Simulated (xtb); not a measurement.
C4H10As (SMILES CC(C)(C)[AsH]), doublet, at a GFN2-xTB geometry; GFN2-xTB run with xtb 6.7.1.

Input for xtb:
```
$ xtb mol.xyz --gfn 2 --uhf 1 --etemp 10000 --json

# file mol.xyz
15

C     -0.65911619     1.09436403     1.46604525
C     -0.60916152    -0.09829402     0.51516380
C     -0.38792113    -1.37923427     1.31475682
C     -1.92537686    -0.19577019    -0.25048770
As     0.88882619     0.14725814    -0.81441919
H     -1.47490778     0.98134445     2.18134341
H     -0.81725212     2.02143534     0.91361389
H      0.27335126     1.18144945     2.02371469
H     -0.34948175    -2.24514678     0.65266427
H     -1.19935885    -1.53196591     2.02762614
H      0.54863950    -1.32948309     1.87014285
H     -1.90795456    -1.04277883    -0.93747161
H     -2.10028033     0.71144447    -0.83018107
H     -2.76390177    -0.32954047     0.43357062
H      1.94933619     0.19732951     0.26794118
```

Q: Write the output that xtb gives for this input, abridged.

A: 
```
   ID    Z sym.   atoms
    1    6 C      1-4
    2   33 As     5
    3    1 H      6-15

           -------------------------------------------------
          |                Calculation Setup                |
           -------------------------------------------------

           -------------------------------------------------
          |                 G F N 2 - x T B                 |
           -------------------------------------------------

          ...................................................
          :                      SETUP                      :
          :.................................................:
          :  # basis functions                  36          :
          :  # atomic orbitals                  35          :
          :  # shells                           21          :
          :  # electrons                        31          :
          :  max. iterations                   250          :
          :  Hamiltonian                  GFN2-xTB          :
          :  restarted?                      false          :
          :  GBSA solvation                  false          :
          :  PC potential                    false          :
          :  electronic temp.        10000.0000000     K    :
          :  accuracy                    1.0000000          :
          :  -> integral cutoff          0.2500000E+02      :
          :  -> integral neglect         0.1000000E-07      :
          :  -> SCF convergence          0.1000000E-05 Eh   :
          :  -> wf. convergence          0.1000000E-03 e    :
          :  Broyden damping             0.4000000          :
          :  net charge                          0          :
          :  unpaired electrons                  1          :
          ...................................................

 iter      E             dE          RMSdq      gap      omega  full diag
   1    -16.1322479 -0.161322E+02  0.291E+00    4.20       0.0  T
   2    -16.1894952 -0.572473E-01  0.427E+00    3.70       1.0  T
   3    -16.2016985 -0.122033E-01  0.353E+00    3.76       1.0  T
   4    -16.2124812 -0.107827E-01  0.832E-01    3.95       1.0  T
   5    -16.2138267 -0.134549E-02  0.518E-01    3.96       1.0  T
   6    -16.2135787  0.247991E-03  0.319E-01    3.92       1.0  T
   7    -16.2138870 -0.308295E-03  0.950E-02    3.97       1.0  T
   8    -16.2139404 -0.533649E-04  0.123E-02    3.95       2.1  T
   9    -16.2139404 -0.425198E-07  0.535E-03    3.95       4.8  T
[...]
         :: total energy             -16.012124566825 Eh    ::
[...]
    15   1 H        0.970    -0.045     3.954     3.108

 Mol. C6AA /au·bohr⁶  :       2488.127155
 Mol. C8AA /au·bohr⁸  :      83305.102757
 Mol. α(0) /au        :         80.553101

Wiberg/Mayer (AO) data.
largest (>0.10) Wiberg bond orders for each atom

 ---------------------------------------------------------------------------
     #   Z sym  total        # sym  WBO       # sym  WBO       # sym  WBO
 ---------------------------------------------------------------------------
     1   6 C    3.949 --     2 C    1.002     7 H    0.973     8 H    0.973
                             6 H    0.969
     2   6 C    3.820 --     4 C    1.006     1 C    1.002     3 C    1.002
                             5 As   0.805
     3   6 C    3.949 --     2 C    1.002     9 H    0.973    11 H    0.973
                            10 H    0.969
     4   6 C    3.955 --     2 C    1.006    13 H    0.972    12 H    0.972
                            14 H    0.971
     5  33 As   1.794 --    15 H    0.910     2 C    0.805
     6   1 H    0.982 --     1 C    0.969
     7   1 H    0.989 --     1 C    0.973
     8   1 H    0.989 --     1 C    0.973
     9   1 H    0.989 --     3 C    0.973
    10   1 H    0.982 --     3 C    0.969
    11   1 H    0.989 --     3 C    0.973
    12   1 H    0.989 --     4 C    0.972
    13   1 H    0.989 --     4 C    0.972
    14   1 H    0.985 --     4 C    0.971
    15   1 H    0.924 --     5 As   0.910
 ---------------------------------------------------------------------------

Topologies differ in total number of bonds
Writing topology from bond orders to xtbtopo.mol

molecular dipole:
                 x           y           z       tot (Debye)
 q only:       -0.201      -0.022       0.001
   full:       -0.654      -0.115       0.709       2.468
molecular quadrupole (traceless):
                xx          xy          yy          xz          yz          zz
 q only:       -0.632      -0.110       0.351       0.018       0.007       0.280
  q+dip:       -0.549      -0.353       1.377       2.201       0.380      -0.828
   full:       -0.055      -0.214       1.007       1.517       0.289      -0.952

           -------------------------------------------------
          | TOTAL ENERGY              -16.012124566825 Eh   |
          | GRADIENT NORM               0.022635105794 Eh/α |
          | HOMO-LUMO GAP               3.946384724667 eV   |
           -------------------------------------------------

normal termination of xtb
```
